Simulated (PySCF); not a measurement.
Computed with PySCF with PBE-D3(BJ)/def2-TZVP // PBE0-D4/def2-SVP. All species are isolated molecules in the gas phase. One relaxed conformer stands for a flexible species; it need not be the lowest. Excitations are Tamm–Dancoff values on a coarser integration grid. The basis has no diffuse functions, so Rydberg states are missing or too high.

Reference species (SMILES): `B[C@@H]1[C@H]2CC[C@]1(C=O)CC2` (neutral, multiplicity 1).

The HOMO is -5.70 eV and the T1 excitation (TDA) is 3.05 eV. The HOMO–LUMO gap is 3.08 eV.

Changed species: `[C@]12(C[C@](B)(CC2)CC1)C=O`.

### Question
What does the change do to the HOMO, T1 excitation (TDA) and HOMO–LUMO gap?

### Answer
the HOMO falls by 0.11 eV, to -5.81 eV; the T1 excitation (TDA) hardly moves; the HOMO–LUMO gap goes up by 0.12 eV, to 3.20 eV.
